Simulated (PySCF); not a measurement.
The scaffold SiH2(OH)-X carries different groups X. Isolated molecules, 0 K electronic values unless said otherwise. One relaxed conformer stands for each flexible species; it need not be the lowest. Strings in code marks are SMILES.

The S1 excitation (TDA) from two functionals at the same geometries (PBE0-D4/def2-TZVP), both in PySCF: PBE-D3(BJ)/def2-TZVP and PBE0-D4/def2-TZVP. Excitations are Tamm–Dancoff values on a coarser integration grid. The basis has no diffuse functions, so Rydberg states are missing or too high.

| species | PBE-D3(BJ)/def2-TZVP (eV) | PBE0-D4/def2-TZVP (eV) |
|---|---|---|
| X = ethyl (`CC[SiH2]O` (C–C–Si–O torsion 178°, C–Si–O–H torsion 71°)) | 6.30 | 7.02 |
| X = fluoro (`F[SiH2]O` (H–O–Si–F torsion 72°)) | 7.42 | 8.18 |
| X = vinyl (`C=C[SiH2]O` (C–C–Si–O torsion -6°, C–Si–O–H torsion -73°)) | 5.78 | 6.49 |
| X = ethynyl (`O[SiH2]C#C`) | 5.62 | 5.87 |
| X = hydroxymethyl | 5.60 | 6.39 |
| X = selanyl (`O[SiH2][SeH]` (H–O–Si–Se torsion 47°, O–Si–Se–H torsion -98°)) | 5.31 | 5.57 |
| X = carbamoyl (`NC(=O)[SiH2]O` (O–C–Si–O torsion 0°, C–Si–O–H torsion 0°)) | 4.89 | 5.06 |
| X = siloxy | 6.63 | 7.48 |
| X = cyclopropyl (`O[SiH2]C1CC1` (H–O–Si–C torsion 56°, O–Si–C–C torsion -156°)) | 6.41 | 7.17 |
| X = thioformyl | 2.04 | 2.11 |

Over these rows, drawn at random from the members with no instability flagged (it was tested for open shells, ions and some series alone), PBE minus PBE0-D4: mean -0.53 eV, from -0.85 eV to -0.07 eV.
